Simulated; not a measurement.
Values are calculated unless marked as measured or tabulated.
All-electron atom: Pt3+ in [Xe] 4f14 5d7 (the NIST ground configuration). Code: a radial shooting solver on a logarithmic mesh with Libxc functionals. Model: Dirac Kohn-Sham, exchange-only LDA, spin-unpolarised, spherical densities, finite nucleus; open shells fill j = l - 1/2 first; Fermi nuclear charge, rms radius 5.427 fm.

Unscreened Slater integrals over Kohn-Sham orbitals (hartree). Large and small components are both included. Empty in this configuration: 6s1/2.

F0(5d5/2,5d5/2): 0.59459
F2(5d5/2,5d5/2): 0.30988
F4(5d5/2,5d5/2): 0.20553
F0(5d5/2,5d3/2): 0.60368
F2(5d5/2,5d3/2): 0.31437
G2(5d5/2,5d3/2): 0.31397
G4(5d5/2,5d3/2): 0.20834
F0(5d5/2,5p3/2): 0.67352
F2(5d5/2,5p3/2): 0.33538
G1(5d5/2,5p3/2): 0.40633
G3(5d5/2,5p3/2): 0.25144
F0(5d5/2,5p1/2): 0.69164
G3(5d5/2,5p1/2): 0.22999
F0(5d5/2,6s1/2): 0.44395
G2(5d5/2,6s1/2): 0.11398
F0(5d3/2,5d3/2): 0.61329
F2(5d3/2,5d3/2): 0.31961
F0(5d3/2,5p3/2): 0.68753
F2(5d3/2,5p3/2): 0.34696
G1(5d3/2,5p3/2): 0.42707
G3(5d3/2,5p3/2): 0.26429
F0(5d3/2,5p1/2): 0.70715
G1(5d3/2,5p1/2): 0.39553
F0(5d3/2,6s1/2): 0.44697
G2(5d3/2,6s1/2): 0.10605
F0(5p3/2,5p3/2): 0.80126
F2(5p3/2,5p3/2): 0.43152
F0(5p3/2,5p1/2): 0.83527
G2(5p3/2,5p1/2): 0.43833
F0(5p3/2,6s1/2): 0.46834
G1(5p3/2,6s1/2): 0.043083
F0(5p1/2,5p1/2): 0.87576
F0(5p1/2,6s1/2): 0.47370
G1(5p1/2,6s1/2): 0.033956
F0(6s1/2,6s1/2): 0.38390

The calculation behind this needed 0.24 s on one thread (processor not recorded).
